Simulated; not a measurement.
Cu(acnac)(AsMe3) (C8H17AsCuNO), relaxed as a singlet with RKS PBE-D4/def2-SVP, starting from the GFN2-xTB geometry. Force threshold 0.03 eV/Å.

The relaxation made no stability test and no search for a lower SCF solution.

Start:

```tsv
atom	x (Å)	y (Å)	z (Å)
Cu1	0.830	0.116	0.066
O2	-0.988	-0.655	0.032
C3	-1.089	-1.910	0.129
C4	-2.496	-2.485	0.112
C5	-0.054	-2.835	0.257
C6	1.326	-2.602	0.311
C7	2.226	-3.809	0.424
N8	1.885	-1.418	0.246
H9	-2.589	-3.243	-0.662
H10	-2.720	-2.946	1.072
H11	-3.214	-1.689	-0.075
H12	-0.360	-3.870	0.323
H13	1.699	-4.664	0.837
H14	3.088	-3.587	1.052
H15	2.592	-4.079	-0.568
H16	2.898	-1.437	0.295
As17	0.144	2.280	-0.176
C18	0.661	3.298	-1.772
C19	-1.792	2.444	-0.308
C20	0.487	3.628	1.208
H21	0.172	4.273	-1.789
H22	0.373	2.737	-2.662
H23	1.742	3.439	-1.791
H24	-2.144	1.846	-1.148
H25	-2.247	2.047	0.599
H26	-2.092	3.486	-0.446
H27	0.113	3.262	2.166
H28	1.559	3.804	1.304
H29	-0.011	4.568	0.966
```

Task: Estimate the energy that the relaxation releases and the steps that it takes.

Result: 0.23 eV, in 29 steps; 2.6 min on 4 threads of Arm Neoverse V2 on a shared host. The force fell under the threshold at step 24, but the optimiser went on. No frequencies were taken in this run, so the end may be a saddle point.

Task: Does the start keep its bonding?

Result: By distances, no bond broke or formed. The bond that changes most is Cu1–O2, from 1.97 to 2.02 Å (atoms count from 1).

Task: Predict the relaxed structure.

Result: 
```tsv
atom	x (Å)	y (Å)	z (Å)
Cu1	0.644	0.151	0.036
O2	-1.133	-0.804	0.017
C3	-1.183	-2.079	0.120
C4	-2.579	-2.681	0.101
C5	-0.076	-2.955	0.249
C6	1.302	-2.610	0.285
C7	2.306	-3.745	0.388
N8	1.775	-1.366	0.212
H9	-2.586	-3.784	0.196
H10	-3.179	-2.243	0.927
H11	-3.090	-2.395	-0.843
H12	-0.307	-4.026	0.328
H13	1.830	-4.703	0.672
H14	3.090	-3.509	1.137
H15	2.817	-3.896	-0.587
H16	2.799	-1.343	0.259
As17	0.137	2.343	-0.174
C18	0.690	3.347	-1.773
C19	-1.810	2.595	-0.252
C20	0.603	3.642	1.229
H21	0.255	4.366	-1.770
H22	0.349	2.801	-2.674
H23	1.795	3.413	-1.799
H24	-2.203	1.973	-1.080
H25	-2.247	2.211	0.689
H26	-2.087	3.657	-0.399
H27	0.210	3.279	2.198
H28	1.705	3.720	1.303
H29	0.173	4.638	1.005
```
Bond lengths: 4 × C–C 1.42 to 1.52 Å; 3 × As–C 1.97 Å; 1 × C–N 1.33 Å; 1 × Cu–O 2.02 Å; 1 × Cu–N 1.90 Å; 1 × C–O 1.28 Å; 1 × As–Cu 2.26 Å; 16 × C–H 1.10 to 1.11 Å.
